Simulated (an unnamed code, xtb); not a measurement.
One start relaxed at several levels (xtb for GFN2-xTB, else the unnamed code in def2-TZVP with def2 ECPs; the unnamed code runs restricted): TaO2Cl, start shape: T-shaped, trans O/O.

```xyz
4

Ta     0.0365    -0.5085     0.4667
O      0.7036     0.9057     1.9553
O     -0.6307    -1.9227    -1.0218
Cl    -0.1094     1.5254    -1.4002
```
Charge 0, spin multiplicity 1.

The start has about C2v symmetry, which a relaxation tends to keep; saddle points are then followed down their imaginary modes, and whether a run stops on one can hang on numerical noise. Bonds are judged by distance (1.2 times the sum of covalent radii, 1.32 for bridging hydrogen, 1.5 where pieces are held stiffly; atoms across a flat four-ring of two O, N, S or halogen bridges, and doubly bridged s-block atoms, are not joined).

| level | first stationary point | lowering from it (kcal/mol) | final structure | point group | Cl–Ta bonds (Å) | O–Ta bonds (Å) | lowest mode (cm⁻¹) | rough cost (core-s, shared machine) |
|---|---|---|---|---|---|---|---|---|
| GFN2-xTB | minimum | 0.0 | same bonds, pyramidal, angles summing to 322° | Cs | 2.255 | 1.738 | 138 | - |
| PBE-D3(BJ) | first-order saddle, 135i cm⁻¹ | 8.3 | same bonds, pyramidal, angles summing to 322° | Cs | ___ | ___ | ___ | 100 |

Task: Estimate the withheld PBE-D3(BJ) entries.

Result: 
- PBE-D3(BJ), Cl–Ta bonds (Å): 2.319
- PBE-D3(BJ), O–Ta bonds (Å): 1.745
- PBE-D3(BJ), lowest mode (cm⁻¹): 164

Spin–orbit coupling is left out, which matters for heavy atoms.
GFN2-xTB: The run left the plane of its flat start without a push: numerical noise or an electronic solution of lower symmetry broke it.
